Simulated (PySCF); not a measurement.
## Electric field gradients and quadrupole coupling constants

Species: C6H13NOSi2.
Cartesian coordinates in Å at the GFN2-xTB level; atoms count from 1:
```
atom  x, y, z in Å
C1    -4.3424    0.3702    0.5455
C2    -2.9500   -0.1928    0.3113
O3    -2.1012    0.8716   -0.0641
C4    -0.8058    0.5757   -0.3315
C5    -0.1828   -0.6134   -0.2872
Si6    1.5952   -0.3844   -0.8236
N7     2.7237   -0.9140    0.3798
Si8    4.4439   -1.0479    0.2456
C9     1.2960    1.4777   -0.9807
C10    0.0171    1.7316   -0.7035
H11   -5.0173   -0.4260    0.8466
H12   -4.3110    1.1259    1.3259
H13   -4.7151    0.8294   -0.3663
H14   -2.9699   -0.9510   -0.4845
H15   -2.5676   -0.6671    1.2266
H16   -0.6838   -1.5307   -0.0366
H17    1.9708   -1.0050   -2.0946
H18    2.3700   -0.8818    1.3225
H19    4.8818   -1.7193    1.4704
H20    4.7160   -1.8429   -0.9494
H21    5.0985    0.2602    0.1260
H22    1.9832    2.2575   -1.2641
H23   -0.4542    2.7035   -0.7211
```

Field gradients from the PBE0/pcSseg-1 density (PySCF, non-relativistic), principal values in atomic units, ordered |Vxx| ≤ |Vyy| ≤ |Vzz|:

```json
{"atom": "O3", "Vxx": "-0.3402", "Vyy": "-1.4473", "Vzz": "1.7875"}
{"atom": "N7", "Vxx": "0.2113", "Vyy": "0.5244", "Vzz": "-0.7358"}
```

Q: Find the asymmetry η = (Vxx − Vyy)/Vzz and the couplings χ = eQV/h (234.96 MHz × Q in barn × V in au), with Q(17O) = −0.0256 b, Q(14N) = 0.02044 b.

A: 
```csv
atom,environment,nucleus,η,χzz (MHz),χxx (MHz),χyy (MHz)
O3,ether oxygen,17O,0.62,-10.75,2.05,8.71
N7,nitrogen bridging silicon atoms,14N,0.43,-3.534,1.015,2.519
```

The tensor is traceless: Vxx + Vyy + Vzz = 0.

Q: What is Vzz at N7 in SI units (1 au = 9.71736 × 10²¹ V/m²)?

A: -0.7358 au = -7.150 × 10²¹ V/m².

Q: What couplings would deuterons (Q(2H) = 0.00286 b) have in place of the hydrogens, at this geometry?

A: 
```csv
atom,bonded to,bond length (Å),Vzz (au),η,χzz (kHz)
H11,C1,1.086,0.3168,0.03,213
H12,C1,1.087,0.3147,0.02,211
H13,C1,1.087,0.3147,0.02,211
H14,C2,1.099,0.2810,0.07,189
H15,C2,1.100,0.2812,0.07,189
H16,C5,1.075,0.3512,0.07,236
H17,Si6,1.463,0.1622,0.03,109
H18,N7,1.007,0.4323,0.14,290
H19,Si8,1.464,0.1608,0.04,108
H20,Si8,1.461,0.1631,0.03,110
H21,Si8,1.468,0.1573,0.02,106
H22,C9,1.077,0.3412,0.02,229
H23,C10,1.080,0.3276,0.04,220
```

One conformer (not necessarily the lowest) at the GFN2-xTB geometry, without solvent, vibrations or thermal averaging. GFN2-xTB bond lengths can be off by several hundredths of an ångström, more for odd bonds, and the gradients follow them. The basis is small and wasn't made for field gradients, so the couplings can be 20 % off.

Run time: the PBE0/pcSseg-1 NMR shielding run behind this (23 atoms in its input) took 2.4 min of wall time on one thread of Arm Neoverse N1, with a peak memory of 1.1 GiB. The host was shared with other jobs.
